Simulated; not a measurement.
Results of a calculation; reference values are marked as such.
Cu, configuration [Ar] 3d10 4s1. Level of theory: scalar-relativistic Kohn-Sham, SCAN, spin-polarised, spherical densities, finite nucleus; open shells are filled with parallel spins first; meta-GGA in the generalised Kohn-Sham scheme; Fermi nuclear charge, rms radius 3.8823 fm (a radial shooting solver on a logarithmic mesh with Libxc functionals).

Normalised radial functions P(r) = r R(r), r in bohr:

| r | 3s down | 3p down |
|---|---|---|
| 0.003566 | 0.1237 | 0.0037 |
| 0.004118 | 0.1400 | 0.0049 |
| 0.004756 | 0.1581 | 0.0063 |
| 0.005492 | 0.1779 | 0.0083 |
| 0.006343 | 0.1995 | 0.0108 |
| 0.007326 | 0.2227 | 0.0141 |
| 0.00846 | 0.2475 | 0.0184 |
| 0.00977 | 0.2733 | 0.0239 |
| 0.01128 | 0.2997 | 0.0309 |
| 0.01303 | 0.3258 | 0.0400 |
| 0.01505 | 0.3508 | 0.0515 |
| 0.01752 | 0.3741 | 0.0669 |
| 0.02023 | 0.3916 | 0.0854 |
| 0.02337 | 0.4023 | 0.1084 |
| 0.02699 | 0.4035 | 0.1366 |
| 0.03117 | 0.3922 | 0.1708 |
| 0.03599 | 0.3653 | 0.2117 |
| 0.04157 | 0.3196 | 0.2595 |
| 0.04801 | 0.2526 | 0.3141 |
| 0.05544 | 0.1625 | 0.3746 |
| 0.06403 | 0.0490 | 0.4396 |
| 0.07395 | -0.0845 | 0.5053 |
| 0.0854 | -0.2322 | 0.5668 |
| 0.09863 | -0.3838 | 0.6173 |
| 0.1139 | -0.5250 | 0.6482 |
| 0.1315 | -0.6372 | 0.6496 |
| 0.1519 | -0.6991 | 0.6109 |
| 0.1755 | -0.6909 | 0.5227 |
| 0.2026 | -0.5970 | 0.3790 |
| 0.234 | -0.4115 | 0.1799 |
| 0.2703 | -0.1404 | -0.0681 |
| 0.3121 | 0.1926 | -0.3475 |
| 0.3605 | 0.5491 | -0.6325 |
| 0.4163 | 0.8817 | -0.8925 |
| 0.4808 | 1.1425 | -1.0959 |
| 0.5552 | 1.2952 | -1.2183 |
| 0.6412 | 1.3201 | -1.2446 |
| 0.7405 | 1.2266 | -1.1788 |
| 0.8552 | 1.0452 | -1.0394 |
| 0.9877 | 0.8179 | -0.8543 |
| 1.141 | 0.5849 | -0.6529 |
| 1.317 | 0.3824 | -0.4643 |
| 1.521 | 0.2281 | -0.3063 |
| 1.771 | 0.1172 | -0.1794 |
| 2.045 | 0.0550 | -0.0978 |
| 2.362 | 0.0225 | -0.0479 |
| 2.728 | 0.0079 | -0.0207 |
| 3.151 | 0.0023 | -0.0078 |
| 3.639 | 0.0006 | -0.0025 |
| 4.202 | 0.0001 | -0.0007 |
| 4.853 | 0.0000 | -0.0001 |
| 5.605 | 0.0000 | 0.0000 |
| 6.473 | 0.0000 | 0.0000 |
| 7.475 | 0.0000 | 0.0000 |
| 8.633 | 0.0000 | 0.0000 |
| 9.97 | 0.0000 | 0.0000 |
| 11.51 | 0.0000 | 0.0000 |
| 13.3 | 0.0000 | 0.0000 |
| 15.36 | 0.0000 | 0.0000 |

3s down: eigenvalue -118.81 eV, 2 radial nodes at r = 0.0677, 0.288 bohr, <r> = 0.711 bohr, 90 % of the charge inside 1.07 bohr. 3p down: eigenvalue -74.540 eV, 1 radial node at r = 0.260 bohr, <r> = 0.748 bohr, 90 % of the charge inside 1.16 bohr.

Empty levels of this run are not shown, since the potential may be unsettled where no density lies.

Time and hardware: the run behind this took 0.48 s (wall time) on one thread (processor not recorded).
